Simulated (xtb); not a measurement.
xtb input (GFN2-xTB):

```bash
xtb mol.xyz --gfn 2 --sp --chrg 0 --uhf 1
```
mol.xyz:
```
3

Sc     0.37429855    -0.23741291     0.33589731
Cl     1.28332585     0.51471529    -1.63496339
Cl    -1.74569464    -0.22144053     1.22003142
```

End of the output:

```
         :::::::::::::::::::::::::::::::::::::::::::::::::::::
         ::                     SUMMARY                     ::
         :::::::::::::::::::::::::::::::::::::::::::::::::::::
         :: total energy             -10.152430431846 Eh    ::
         :: gradient norm              0.023273423073 Eh/a0 ::
         :: HOMO-LUMO gap              0.213646192313 eV    ::
         ::.................................................::
         :: SCC energy               -10.164130724144 Eh    ::
         :: -> isotropic ES            0.036848646855 Eh    ::
         :: -> anisotropic ES          0.005290761585 Eh    ::
         :: -> anisotropic XC         -0.010577758910 Eh    ::
         :: -> dispersion             -0.001926667688 Eh    ::
         :: repulsion energy           0.011700292298 Eh    ::
         :: add. restraining           0.000000000000 Eh    ::
         :: total charge              -0.000000000000 e     ::
         :::::::::::::::::::::::::::::::::::::::::::::::::::::

           -------------------------------------------------
          |                Property Printout                |
           -------------------------------------------------

    * Orbital Energies and Occupations

         #    Occupation            Energy/Eh            Energy/eV
      -------------------------------------------------------------
         1        2.0000           -1.0930726             -29.7440
         2        2.0000           -1.0656344             -28.9974
         3        2.0000           -0.5019874             -13.6598
         4        2.0000           -0.4590918             -12.4925
         5        2.0000           -0.4535892             -12.3428
         6        2.0000           -0.4468689             -12.1599
         7        2.0000           -0.4362896             -11.8720
         8        2.0000           -0.4359224             -11.8621
         9        0.9798           -0.3188686              -8.6769 (HOMO)
        10        0.0124           -0.3110172              -8.4632 (LUMO)
Note: The following floating-point exceptions are signalling: IEEE_UNDERFLOW_FLAG IEEE_DENORMAL
normal termination of xtb
        11        0.0065           -0.3103939              -8.4462
        12        0.0007           -0.3082546              -8.3880
        13        0.0006           -0.3081956              -8.3864
        14                         -0.2619326              -7.1275
        15                         -0.0974155              -2.6508
        16                          0.0200288               0.5450
        17                          0.0262157               0.7134
        18                          0.0274604               0.7472
        19                          0.0280635               0.7636
        20                          0.0281520               0.7661
       ...                                ...                  ...
        27                          0.6073562              16.5270
      -------------------------------------------------------------
                  HL-Gap            0.0078514 Eh            0.2136 eV
             Fermi-level           -0.3462870 Eh           -9.4229 eV

     #   Z          covCN         q      C6AA      α(0)
     1  21 Sc       1.474     0.510   278.706    35.470
     2  17 Cl       0.737    -0.255   106.991    15.822
     3  17 Cl       0.737    -0.255   106.991    15.822

 Mol. C6AA /au·bohr⁶  :       1358.554685
 Mol. C8AA /au·bohr⁸  :     102567.849323
 Mol. α(0) /au        :         67.112801

Wiberg/Mayer (AO) data.
largest (>0.10) Wiberg bond orders for each atom

 ---------------------------------------------------------------------------
     #   Z sym  total        # sym  WBO       # sym  WBO       # sym  WBO
 ---------------------------------------------------------------------------
     1  21 Sc   2.276 --     2 Cl   1.138     3 Cl   1.138
     2  17 Cl   1.263 --     1 Sc   1.138     3 Cl   0.125
     3  17 Cl   1.263 --     1 Sc   1.138     2 Cl   0.125
 ---------------------------------------------------------------------------

Topologies differ in total number of bonds
Writing topology from bond orders to xtbtopo.mol

molecular dipole:
                 x           y           z       tot (Debye)
 q only:        0.583      -0.370       0.524
   full:        0.664      -0.421       0.596       2.507
molecular quadrupole (traceless):
                xx          xy          yy          xz          yz          zz
 q only:       -2.136      -1.673       3.618       6.118       1.300      -1.482
  q+dip:       -2.639      -2.230       4.492       7.879       1.528      -1.854
   full:       -3.887      -2.711       6.540      10.478       2.529      -2.653

           -------------------------------------------------
          | TOTAL ENERGY              -10.152430431846 Eh   |
          | GRADIENT NORM               0.023273423073 Eh/α |
          | HOMO-LUMO GAP               0.213646192313 eV   |
           -------------------------------------------------

------------------------------------------------------------------------
------------------------------------------------------------------------
 total:
 SCF:
```
